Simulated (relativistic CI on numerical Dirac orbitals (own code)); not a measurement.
**Line list: Electric-dipole lines, Lv92+**

These numbers are calculated, not measured: Dirac-Coulomb-Breit CI, orbitals from a KLI potential per configuration, model QED (radiative potential, 1s self-energy scaled to tabulated hydrogen-like ionisation energies up to Z = 110 and extrapolated), unscaled Slater integrals (own radial code, finite nucleus).

Configuration list (outside the closed core [Ne]): 3s2 3p6 3d6, 3s2 3p5 3d7, 3s2 3p4 3d8, 3s 3p6 3d7, 3p6 3d8, 3s2 3p6 3d5 4s, 3s 3p5 3d8, 3s2 3p6 3d5 4p, 3s2 3p6 3d5 4d, 3s2 3p4 3d7 4s, 3s2 3p5 3d6 4s, 3s2 3p6 3d5 4f, 3s2 3p6 3d4 4s2, 3s2 3p6 3d5 5s, 3s2 3p5 3d5 4s2, 3s 3p6 3d6 4s. Levels of other configurations are missing.

```csv
λ vac (nm),Lower,Upper,A (s⁻¹),E lower (Ry),E upper (Ry)
0.23644,3s2 3p6 3d6 3F_4 [1],3s2 3p6 3d5 4p 3G°_5 [194],6.88e+13,0.000,385.409
0.30093,3s2 3p6 3d6 3D_3 [10],3s2 3p5 3d7 3D°_2 [158],1.74e+14,43.847,346.661
0.30098,3s2 3p6 3d6 3H_6 [6],3s2 3p5 3d7 3G°_5 [156],2.42e+14,42.248,345.017
0.30117,3s2 3p6 3d6 3G_5 [7],3s2 3p5 3d7 3G°_5 [156],1.11e+14,42.439,345.017
0.30150,3s2 3p6 3d6 5D_4 [4],3s2 3p5 3d7 3F°_4 [155],1.23e+14,41.639,343.883
0.30152,3s2 3p6 3d6 1G_4 [12],3s2 3p5 3d7 3F°_3 [160],2.32e+14,45.746,347.967
0.30164,3s2 3p6 3d6 5D_3 [5],3s2 3p5 3d7 3F°_4 [155],1.03e+14,41.782,343.883
0.30230,3s2 3p6 3d6 3G_5 [7],3s2 3p5 3d7 3F°_4 [155],9.75e+13,42.439,343.883
0.30332,3s2 3p6 3d6 1I_6 [21],3s2 3p5 3d7 3I°_6 [197],1.32e+14,85.082,385.516
0.31412,3s2 3p5 3d7 5G°_6 [22],3s 3p6 3d7 5F_5 [177],2.64e+14,85.499,375.599
0.31416,3s2 3p5 3d7 3F°_4 [33],3s 3p6 3d7 3D_3 [182],2.60e+14,89.345,379.410
0.97690,3s2 3p6 3d6 3F_4 [1],3s2 3p5 3d7 3D°_3 [38],1.64e+13,0.000,93.282
0.97800,3s2 3p6 3d6 5D_4 [4],3s2 3p5 3d7 3G°_3 [65],9.83e+12,41.639,134.815
0.97879,3s2 3p6 3d6 3H_6 [6],3s2 3p5 3d7 3G°_5 [69],1.48e+13,42.248,135.349
0.97948,3s2 3p6 3d6 3G_5 [7],3s2 3p5 3d7 3F°_4 [70],1.44e+13,42.439,135.475
0.99295,3s2 3p6 3d6 1I_6 [21],3s2 3p5 3d7 1H°_5 [97],1.37e+13,85.082,176.856
0.99579,3s2 3p6 3d6 3F_4 [1],3s2 3p5 3d7 3F°_4 [36],1.35e+13,0.000,91.512
1.0118,3s2 3p6 3d6 5D_3 [5],3s2 3p5 3d7 3D°_3 [57],7.91e+12,41.782,131.850
1.0152,3s2 3p6 3d6 3H_6 [6],3s2 3p5 3d7 3H°_6 [60],8.22e+12,42.248,132.008
1.0164,3s2 3p6 3d6 5D_4 [4],3s2 3p5 3d7 3F°_4 [55],5.33e+12,41.639,131.300
```

Terms are leading LS components. Brackets give the number of a level in order of energy, since labels repeat. The list gives strong lines, with weight on those to low levels, without lines whose two gauges differ by over a factor of 2.5, among the lowest 200 of 2758 levels, so that lines to higher ones, which can be the strongest, are missing. Levels whose partners in the same complex of configurations lie outside the list can be far off, and so can their lines. Rates are taken at the computed energies, electric ones in the length gauge.

At this charge energies of transitions that change n are usually good to better than 1 %, and those within a shell (Δn = 0) to a few per cent.

LS names give the leading component of a level, which can be under half, so a name can repeat, a term be missing and a line seem to break the LS rules.

Timing: the run behind this took 1.7 s of wall time on one thread (processor not recorded).
